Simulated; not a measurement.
B₂FH₃O₂, SMILES `OBOBF`. Charge 0, multiplicity 1.

```xyz
8

O     1.2602    0.0589   -1.0360
B    -0.0482    0.3781   -0.9170
O    -0.5919    0.4435    0.3332
B    -0.5082   -0.2676    1.4717
F    -0.1684   -1.5493    1.4325
H     1.5671    0.0630   -1.9448
H    -0.7319    0.6464   -1.8626
H    -0.7787    0.2271    2.5231
```

Task: List the harmonic frequencies (cm⁻¹, unscaled) at PBE0-D4/def2-TZVP. (Estimate.)

Result: the program gave: 60, 132, 159, 490, 569, 622, 914, 922, 927, 1031, 1109, 1172, 1257, 1434, 1471, 2625, 2667, 3908.

Task: Is this a minimum?

Result: Yes, all 18 modes are real.

Task: Give the ideal-gas thermochemistry at 298.15 K and 1 bar (rigid rotor, harmonic oscillator; point group C1, symmetry number 1).

Result: Zero-point energy 128.4 kJ/mol; H(298) − E = 146.0 kJ/mol; entropy 320.3 J/(mol·K), of which translation 162.8, rotation 106.6, vibration 50.9; G(298) − E = 50.5 kJ/mol. Modes under 100 cm⁻¹ are hindered rotations or soft bends, so the harmonic entropy is rough.

Wall-clock times of runs on this molecule (8 atoms): PBE0-D4/def2-TZVP relaxation, 32 s; PBE0-D4/def2-TZVP vibrational analysis, 83 s. They ran on 2 threads of Arm Neoverse V2. The hosts were shared with other jobs. The program was a development build.
